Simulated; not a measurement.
Cyanate anion (NCO, charge -1), singlet, at a GFN2-xTB geometry.

Here is a job for the program.
Input:
```yaml
crystal:
  periodic: [false, false, false]
  atoms:
    - {symbol: N, position_ang: [-0.00000000, -0.00000000, -1.24096110]}
    - {symbol: C, position_ang: [-0.00000000, -0.00000000, -0.07274307]}
    - {symbol: O, position_ang: [0.00000000, 0.00000000, 1.14039827]}
basis:
  gaussian:
    orbitals: aug-pcseg-1.json
hamiltonian:
  xc: hf
total_charge: -1
```
The basis file holds aug-pcseg-1 in the JSON format of the Basis Set Exchange.

Give the total energy at the level HF/aug-pcseg-1.

-167.180416 Ha

What is the computed number of basis functions (HF/aug-pcseg-1)?

69
